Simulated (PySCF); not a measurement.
Ge(H)2(Cl)(Et) (C₂H₇ClGe), SMILES C[CH2][GeH2][Cl].

Geometry optimised at PBE0-D3(BJ)/def2-SVP. Other conformers were not sampled.

Two levels are set side by side: PBE/def2-TZVP (PySCF) and B3LYP/def2-TZVP (PySCF). Same geometry, gas phase. Differences are taken from unrounded values.

```csv
quantity,PBE
orbital gap (eV),6.13
highest occupied level (eV),-6.98
lowest empty level (eV),-0.84
dipole moment (D),2.42
mean polarisability (bohr³),68.5
```

**Question.** These are the PBE values. What does B3LYP give? (An estimate is asked for; the answer gives what the named calculation found.)

**Answer.** 
```csv
quantity,B3LYP,PBE minus B3LYP
orbital gap (eV),7.86,-1.72
highest occupied level (eV),-8.04,1.06
lowest empty level (eV),-0.18,-0.66
dipole moment (D),2.49,-0.07
mean polarisability (bohr³),66.9,1.7
```

Without exact exchange PBE keeps part of each electron's self-repulsion, which lifts occupied levels and narrows the gap. Differences between two approximate levels are no errors against the true value.

Rough cost on one machine, each run with all the roots and properties that it gave: B3LYP against PBE within a factor of 2.
